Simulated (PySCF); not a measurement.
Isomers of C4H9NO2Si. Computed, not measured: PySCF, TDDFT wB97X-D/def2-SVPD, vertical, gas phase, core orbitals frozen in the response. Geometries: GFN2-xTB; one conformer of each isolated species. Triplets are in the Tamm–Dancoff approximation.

A. `C[C@H]1O[SiH2]CNC1=O`
B. `C/C(C=O)=N/CO[SiH3]`
C. `CO[SiH2]/N=C(/C)C=O`
D. `CNC(=O)C(O[SiH3])=C`

Lowest singlet levels (six at most, fewer where fewer were computed) with oscillator strengths:

1. 2.91 eV (f 0.000); 4.11 eV (f 0.000); 5.22 eV (f 0.026); 5.62 eV (f 0.084); 6.25 eV (f 0.060); 6.51 eV (f 0.003); T1 2.42 eV
2. 5.61 eV (f 0.001); 6.78 eV (f 0.022); 6.95 eV (f 0.024); 7.16 eV (f 0.117); 7.32 eV (f 0.053); 7.41 eV (f 0.023); T1 5.17 eV
3. 4.24 eV (f 0.000); 5.15 eV (f 0.001); 6.64 eV (f 0.029); 6.77 eV (f 0.017); 7.03 eV (f 0.026); 7.31 eV (f 0.004); T1 3.72 eV
4. 5.06 eV (f 0.000); 5.98 eV (f 0.068); 6.27 eV (f 0.304); 6.56 eV (f 0.007); 7.12 eV (f 0.000); 7.57 eV (f 0.015); T1 3.87 eV

Question: Match each spectrum to its molecule.

Answer: 1 = C, 2 = A, 3 = B, 4 = D.
- A: S1 at 5.61 eV, HOMO→LUMO+2 (60%), HOMO→LUMO (11%), HOMO→LUMO+1 (8%); Löwdin shares by element: HOMO oxygen 67%, carbon 19% or more; LUMO carbon 27% or more, silicon 23% (atoms not listed hold the other 49%); HOMO -9.12 and LUMO 1.80 eV.
- B: S1 at 4.24 eV, HOMO→LUMO (81%); Löwdin shares by element: HOMO oxygen 37% or more, nitrogen 23%, carbon 23% or more (atoms not listed hold the other 18%); LUMO carbon 43% or more, oxygen 21% or more, nitrogen 13% (atoms not listed hold the other 23%); HOMO -8.91 and LUMO 1.00 eV.
- C: S1 at 2.91 eV, HOMO→LUMO (94%); Löwdin shares by element: HOMO nitrogen 43%, carbon 19% or more, silicon 10% (atoms not listed hold the other 28%); LUMO carbon 44% or more, oxygen 24% or more, nitrogen 20%; HOMO -9.17 and LUMO -0.93 eV.
- D: S1 at 5.06 eV, HOMO-2→LUMO (95%); Löwdin shares by element: HOMO carbon 50% or more, oxygen 34% (atoms not listed hold the other 16%); LUMO carbon 62% or more, oxygen 12% or more (atoms not listed hold the other 27%); HOMO -9.14 and LUMO 0.95 eV; point group Cs, 2 of its 6 listed states under f = 0.0005.

Time and hardware: 4 timed runs behind this (TDDFT wB97X-D/def2-SVPD; inputs of 17 atoms) needed 74 s to 2 min of wall time each, on one thread of Arm Neoverse N1 or Arm Neoverse V1. The hosts were shared with other jobs.
